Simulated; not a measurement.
Input:

Input:
```yaml
crystal:
  periodic: [false, false, false]
  atoms:
    - {symbol: Cu, position_ang: [-0.32601261, -0.14402152, -0.24774018]}
    - {symbol: O, position_ang: [1.05650955, 0.35830251, 0.78178674]}
    - {symbol: H, position_ang: [1.00228917, 1.31020413, 0.93017126]}
basis:
  gaussian:
    orbitals: def2-TZVPP
magnetization: {spin_polarized: false}
correlation: {method: ccsd_t, electrons: outside_noble_gas}
```

Q: What final total energy does it print?

A: -1715.11271 Eh (CCSD(T)/def2-TZVPP). The basis has 109 functions.
